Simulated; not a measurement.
Results of a calculation; reference values are marked as such.
Polarisability of the radon ion Rn3+, [Hg] 6p3, at imaginary frequency. Code: a radial shooting solver on a logarithmic mesh with Libxc functionals. Model: scalar-relativistic Kohn-Sham, LB94 model potential, spin-polarised, spherical densities, finite nucleus; open shells are filled with parallel spins first (spin-orbit coupling, left out, can overturn this in heavy ions); Fermi nuclear charge, rms radius 5.6915 fm. Response by self-consistent Sternheimer equations with the Hartree and adiabatic LDA kernel, the relativistic mass of each level held fixed and spin-orbit coupling left out.

w (hartree),alpha1(iw) (bohr^3)
0.00266,11.00
0.0143,10.99
0.0360,10.97
0.0697,10.90
0.118,10.73
0.186,10.37
0.280,9.689
0.413,8.558
0.605,6.967
0.892,5.137
1.35,3.429
2.12,2.073
3.59,1.075
6.94,0.4171
17.5,0.1002

Static values: alpha1 = 11.00 bohr^3 (1.630 angstrom^3; uncoupled 17.89). C6 = 79.59, triple-dipole C9 = 611.8 atomic units. One-pole (London) frequency 4 C6 / (3 alpha1^2) = 0.878 hartree, against 1.516 for minus the highest occupied eigenvalue.

The calculation behind this took 1.6 s of wall time on one thread (processor not recorded).
